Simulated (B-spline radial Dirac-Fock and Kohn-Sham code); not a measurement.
Level of theory: relaxed Dirac-Fock hole states (ΔSCF) with Breit and QED corrections and a finite nucleus; an atomic code on a B-spline grid. No correlation.

Question: An atom or ion in its tabulated ground configuration has these computed binding energies (the last is its least bound level). Which is it?

| level | binding energy (eV) |
| --- | --- |
| 1s | 16113.0 |
| 2p1/2 | 2016.8 |
| 3s | 369.8 |
| 3p1/2 | 291.3 |
| 3d5/2 | 141.3 |
| 4p1/2 | 28.51 |
| 5s | 4.75 |

Answer: Sr: Z = 38 with 38 electrons, [Kr] 5s2. The hydrogen-like estimate √(E/Ry) = 34.4 for the K level lies 3.6 below Z; the outermost level, at 4.75 eV, fixes the charge.

Question: An atom or ion in its tabulated ground configuration has these computed binding energies (the last is its least bound level). Which is it?

```
level  binding energy (eV)
   2s              21117.0
2p3/2              17673.2
3p1/2               7071.2
3p3/2               6420.3
3d5/2               5800.0
   4s               3566.0
   4p               3292.4
```

Answer: Rn⁵⁴⁺: Z = 86 with 32 electrons, [Ar] 3d10 4s2 4p2.
